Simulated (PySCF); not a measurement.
Al(F)3(OH2) (AlF3H2O), SMILES O.[F][Al]([F])[F] (of its parts, which are bonded in the computed structure), neutral, multiplicity 1. Atoms are numbered in the order given.

```xyz
7

Al     0.2420     0.1331     0.0000
F      1.6308    -0.7946     0.0000
F     -0.2084     0.8844    -1.4369
F     -0.2084     0.8844     1.4369
O     -1.3002    -1.0987     0.0000
H     -1.8347    -0.8538     0.7854
H     -1.8347    -0.8538    -0.7854
```

Geometry optimised at PBE-D3(BJ)/def2-SVP.

Method: PBE0/def2-TZVP in PySCF.

ESP charges are fitted to the potential on shells at 1.4 to 2.0 van der Waals radii. Atomic charges (e):

```csv
atom,Löwdin,Mulliken,meta-Löwdin,ESP fit,IAO
Al1,-0.36,0.83,[?],1.26,1.57
F2,-0.04,-0.37,[?],-0.47,-0.58
F3,-0.06,-0.38,[?],-0.50,-0.60
F4,-0.06,-0.38,[?],-0.50,-0.60
O5,0.05,-0.48,[?],-0.63,-0.60
H6,0.23,0.39,[?],0.42,0.41
H7,0.23,0.39,[?],0.42,0.41
```

Question: Some entries are withheld; supply them. (The exact figures need the calculation; the answer reports its results.)

Answer: 
- Al1, meta-Löwdin: 1.45
- F2, meta-Löwdin: -0.55
- F3, meta-Löwdin: -0.57
- F4, meta-Löwdin: -0.57
- O5, meta-Löwdin: -0.55
- H6, meta-Löwdin: 0.39
- H7, meta-Löwdin: 0.39
